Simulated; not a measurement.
U44+, 48 electrons, occupied as [Kr] 4d10 4f2 (the NIST ground configuration). Method: scalar-relativistic Kohn-Sham, LDA (Slater exchange, VWN5 correlation), spin-polarised, spherical densities, finite nucleus; open shells are filled with parallel spins first (spin-orbit coupling, left out, can overturn this in heavy ions); Fermi nuclear charge, rms radius 5.8571 fm; computed with a radial shooting solver on a logarithmic mesh with Libxc functionals.

Normalised radial functions P(r) = r R(r), r in bohr:

r           4d up
0.001816   0.0003
0.002309   0.0006
0.002935   0.0011
0.003731   0.0021
0.004743   0.0040
0.006029   0.0075
0.007665   0.0139
0.009744   0.0255
0.01239    0.0465
0.01575    0.0831
0.02002    0.1451
0.02525    0.2411
0.03209    0.3916
0.0408     0.6025
0.05186    0.8628
0.06593    1.1214
0.08382    1.2689
0.1066     1.1484
0.1355     0.6251
0.1722    -0.2821
0.2189    -1.2929
0.2783    -1.9417
0.3538    -1.9025
0.4497    -1.2982
0.5717    -0.5992
0.7268    -0.1736
0.9239    -0.0283

4d up: eigenvalue -2425.6 eV, 1 radial node at r = 0.161 bohr, <r> = 0.323 bohr, 90 % of the charge inside 0.471 bohr.

Timing: the run behind this took 0.2 s (wall time) on one thread (processor not recorded).
